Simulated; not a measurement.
Effect of the nuclear size on neutral thorium, [Rn] 6d2 7s2. Method: Dirac Kohn-Sham, PBE, spin-unpolarised, spherical densities, finite nucleus; open shells fill j = l - 1/2 first; Fermi nuclear charge, rms radius 5.7848 fm; computed with a radial shooting solver on a logarithmic mesh with Libxc functionals. The rms radius is varied about that value; shifts are against it.

rms radius (fm)  total energy shift (eV)  density at nucleus (e/bohr^3)  1s1/2 shift (meV)  2s1/2 shift (meV)  6s1/2 shift (meV)  6p1/2 shift (meV)  7s1/2 shift (meV)  6d3/2 shift (meV)  7p1/2 (empty) shift (meV)
5.1311                             -64.2                      5.564e+06             -25000              -4120              -11.2               1.01             -0.966               1.02                      0.397
5.2931                             -48.6                      5.472e+06             -18900              -3120              -8.51              0.765             -0.732              0.770                      0.301
5.7848                                 0                      5.217e+06              0.000              0.000              0.000              0.000              0.000              0.000                      0.000
6.2013                              42.7                      5.025e+06              16600               2740               7.48             -0.670              0.643             -0.677                     -0.264
6.4674                              70.7                      4.912e+06              27500               4540               12.4              -1.11               1.06              -1.12                     -0.437

Slopes of the eigenvalues against <r^2> in GHz/fm^2, as finite differences over the two radii next to the reference (eigenvalue slopes, not the field-shift constants of lines): 1s1/2 824000, 2s1/2 136000, 6s1/2 370, 6p1/2 -33.2, 7s1/2 31.8, 6d3/2 -33.5, 7p1/2 (empty) -13.1.

Run times: 5 timed runs behind this took 0.22 to 0.23 s of wall time each (median 0.23 s), on one thread (processor not recorded).
